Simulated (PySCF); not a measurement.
C3H9FN2Si (charge +1 and doublet state).
Z-matrix (Å and degrees, GFN2-xTB geometry), rows numbered from 1:
```
C 
C   1  1.5357
C   2  1.5296  1  114.72
N   3  1.4138  2  108.66  1  -132.72
Si  4  1.7416  3  117.46  2     7.44
F   5  1.5885  4  110.10  3  -115.98
N   2  1.4159  1  112.77  3  -123.44
H   1  1.0859  2  110.07  3   -57.03
H   1  1.0866  2  110.51  3  -176.57
H   1  1.0872  2  109.94  3    63.59
H   2  1.1071  1  105.58  3   118.31
H   3  1.0997  2  111.91  1   104.47
H   3  1.1018  2  109.68  1   -11.73
H   4  1.0086  3  116.42  2  -172.70
H   5  1.4360  4  118.13  3   114.82
H   7  1.0088  2  115.80  1   -47.24
```

The hyperfine couplings belong to this conformer and change with its torsions.

The species is `C[C@@H]1C[NH+][Si@@H](F)N1` [radical] (charge +1).

Method used: UKS B3LYP, pcH-1 on C F H N Si, non-relativistic, mean-field spin-orbit, GIAO in PySCF 2.14.0. Geometry: GFN2-xTB; no solvent, vibrations or thermal averaging. Couplings are sensitive to structure, and on GFN2-xTB geometries they can be far from those on DFT ones, by a factor of two or more for some ions and for spin on atoms past the first row. The SCF solution wasn't tested for stability.

**Question.** Give the principal g shifts and their parts.

**Answer.** 
```
                    Δg (ppm)     1     2     3
relativistic mass correction  -217  -217  -217
            gauge correction     5    36    30
   orbital Zeeman/spin–orbit   447  2236  3030
                       total   236  2056  2844
```

So g = 2.00256, 2.00437, 2.00516 and g_iso = 2.00403; the tensor is rhombic: the two nearest values differ by 30 % of g3 − g1. Axes: g3 points within 7° of the N7–H16 bond.

**Question.** What are the electron Larmor frequencies g μB B/h along the three axes at 340 mT?

**Answer.** 9.5296, 9.5383, 9.5420 GHz for g1, g2 and g3, a range of 12.4 MHz.

**Question.** At 9.568 GHz, how far is the centre of the isotropic spectrum from where a free electron (g = 2.002319) resonates?

**Answer.** B = hν/(g μB) with μB/h = 13.99624 MHz/mT gives 341.41 mT for the free electron and 341.12 mT at g_iso, 0.29 mT lower.

**Question.** In a frozen sample, at which fields do the three g values resonate at 9.5, 34, 94 and 263 GHz (hyperfine left aside), and which band first spreads them over more than twice a line width of 1.0 mT?

**Answer.** 
```csv
band,GHz,B(g3) mT,B(g2) mT,B(g1) mT,spread mT
X,9.5,338.50,338.64,338.94,0.44
Q,34.0,1211.48,1211.96,1213.06,1.58
W,94.0,3349.40,3350.71,3353.76,4.36
J,263.0,9371.18,9374.87,9383.39,12.20
```

The spread grows in proportion to the frequency. W band is the first where it exceeds 2.0 mT.

The largest Mulliken spin populations are on N7 (+0.46), N4 (+0.43), H11 (+0.07) and H13 (+0.07).

The HOMO–LUMO gaps are 8.64 eV among the α and 2.22 eV among the β orbitals.

Time and hardware: the PySCF run behind this (16 atoms in its input) took 96 s of wall time on one thread of Arm Neoverse V1, with a peak memory of 1 GiB. The host was shared with other jobs, which can slow a run.
